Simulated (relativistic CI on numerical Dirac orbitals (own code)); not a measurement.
## What each ingredient does to the levels of Ds XXXIV

Base calculation: Dirac-Coulomb-Breit CI, separate exchange-only KLI orbitals for each configuration, model QED, unscaled Slater integrals.

CI space (outside the closed core [Kr] 4d10): 4f¹⁴5s²5p⁶5d⁹, 4f¹⁴5s²5p⁶5d⁸5f, 4f¹⁴5s²5p⁵5d¹⁰, 4f¹⁴5s²5p⁶5d⁸6s, 4f¹⁴5s²5p⁶5d⁸5g, 4f¹⁴5s²5p⁵5d⁹5f, 4f¹⁴5s5p⁶5d¹⁰, 4f¹⁴5s²5p⁶5d⁷5f6s, 4f¹⁴5s²5p⁶5d⁸6p, 4f¹⁴5s²5p⁵5d⁹5g, 4f¹⁴5s5p⁶5d⁹5f, 4f¹⁴5s²5p⁶5d⁷6s6p, 4f¹⁴5s²5p⁶5d⁸6d, 4f¹⁴5s²5p⁶5d⁷5f5g, 4f¹⁴5s²5p⁵5d⁹6s, 4f¹⁴5s5p⁶5d⁹5g, 4f¹⁴5s²5p⁶5d⁸6f, 4f¹⁴5s²5p⁶5d⁸7s, 4f¹⁴5s²5p⁵5d⁹6p, 4f¹⁴5s²5p⁶5d⁸7p, 4f¹³5s²5p⁶5d¹⁰, 4f¹⁴5p⁶5d¹⁰5f, 4f¹⁴5p⁶5d¹⁰6p, 4f¹⁴5s²5p⁶5d⁷6s², 4f¹⁴5s²5p⁶5d⁶5f6s², 4f¹⁴5s²5p⁶5d⁶5g6s², 4f¹⁴5s²5p⁵5d⁷5f6s², 4f¹⁴5p⁶5d¹⁰6s, 4f¹⁴5p⁵5d¹⁰5f6s, 4f¹⁴5p⁶5d¹⁰5g, 4f¹⁴5p⁵5d¹⁰5f5g, 4f¹⁴5p⁶5d⁹6s², 4f¹⁴5p⁶5d⁸5f6s², 4f¹⁴5p⁵5d¹⁰6s², 4f¹⁴5p⁶5d⁸5g6s², 4f¹⁴5p⁵5d⁹5f6s². Double excitations out of closed p, d and f shells are left out; levels of such configurations are missing from the list, as are those of other unlisted configurations, and high levels can miss mixing partners.

Variants: (1) valence Slater integrals scaled by 0.9; (2) Breit term removed; (3) QED terms removed. Shifts of the energy above 4f¹⁴5s²5p⁶5d⁹ ²D5/2, in cm⁻¹, for the lowest level and the first level of each name with at least 55 % of one term (blank where a level changes its place among those of its configuration and J or its character, or is not in the variant):

| Level | Base | Δ(1) | Δ(2) | Δ(3) |
| --- | --- | --- | --- | --- |
| 4f¹⁴5s²5p⁶5d⁹ ²D5/2 | 0 | 0 | 0 | 0 |
| 4f¹⁴5s²5p⁶5d⁹ ²D3/2 | 269080 | -462 | +3781 | -505 |
| 4f¹⁴5s²5p⁶5d⁸5f ⁴I°15/2 | 1604205 | +5176 | +5032 | +184 |
| 4f¹⁴5s²5p⁶5d⁸5f ⁴H°13/2 | 1616631 | +4131 | +4867 | +182 |
| 4f¹⁴5s²5p⁶5d⁸5f ⁴F°3/2 | 1779683 | +7756 | +6240 | -68 |
| 4f¹⁴5s²5p⁶5d⁸5f ⁴I°11/2 | 1812350 | +4408 | +6929 | -69 |
| 4f¹⁴5s²5p⁶5d⁸6s ⁴F9/2 | 1824064 | +753 | -3221 | -6474 |
| 4f¹⁴5s²5p⁶5d⁸5f ²K°13/2 | 1829439 | +2772 | +7272 | -71 |
| 4f¹⁴5s²5p⁶5d⁸6s ²F7/2 | 1842179 | -1000 | -3191 | -6440 |
| 4f¹⁴5s²5p⁶5d⁸5f ²K°15/2 | 1892896 | +2813 | +9235 | -295 |

At this charge energies of transitions that change n are usually good to better than 1 %, and those within a shell (Δn = 0) to a few per cent.

Ionisation energy from the two ground configurations alone: base 1124.89 eV; Breit term removed 1125.52 eV. The NIST ASD value (theoretical) is 1125 eV.

LS names give the leading component of a level, which can be under half, so a name can repeat, a term be missing and a line seem to break the LS rules.

Time and hardware: 4 timed runs behind this needed 9.6 to 11 s of wall time each, on one thread of Arm Neoverse V2. The hosts were shared with other jobs, which can slow a run.
